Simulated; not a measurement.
The gradient vanishes at this geometry of SiH2F.

```xyz
4

Si     0.0095     0.0164     0.3838
H      1.4093     0.0072    -0.0811
H     -0.6984     1.2241    -0.0810
F     -0.7204    -1.2477    -0.2217
```
Charge 0, spin multiplicity 2.

Question: A frequency calculation with Hartree-Fock/def2-TZVP, unrestricted as run follows. What does it show?

Answer: Minimum. Harmonic wavenumbers (cm⁻¹): 768, 878, 941, 1008, 2304, 2322. At this point <S²> = 0.75.
